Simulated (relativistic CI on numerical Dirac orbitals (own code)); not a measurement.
Calculated at this level of theory: Dirac-Coulomb-Breit CI, separate exchange-only KLI orbitals for each configuration, QED by a radiative potential, unscaled Slater integrals (own radial code, finite nucleus).

The strongest absorption lines from the ground level of an ion, among the configurations computed and to levels below about 1150 eV (vacuum wavelength in Å, gf): 24.077 (1.3), 24.169 (6.1), 24.321 (4.2), 25.387 (3.3), 25.525 (1.7), 29.876 (1.9), 29.909 (0.73), 30.563 (0.85).

Problem. Which ion is it?
A. Rf57+
B. Es52+
C. Rf55+
D. Fl67+

Solution. A. Rf57+ has 47 electrons and the ground level 4s2 4p6 4d10 4f 2F°_5/2; the strongest line goes to 4s2 4p6 4d9 4f2 2F_5/2. The pattern of lines fixes the number of electrons, and along that sequence the line energies rise steadily with the charge (about as its square where n changes within one kind of shell, about linearly where n is kept but much faster in heavy ions where fine structure, which grows about as Z⁴, sets the gap, and irregularly where shells cross), which fixes Z. Configurations outside the model, such as inner-shell arrays, can give stronger lines. At this charge energies of transitions that change n are usually good to better than 1 %, and those within a shell (Δn = 0) to a few per cent.

LS names give the leading component of a level, which can be under half, so a name can repeat, a term be missing and a line seem to break the LS rules.

Timing: the run behind this took 2.3 s on one thread (processor not recorded).
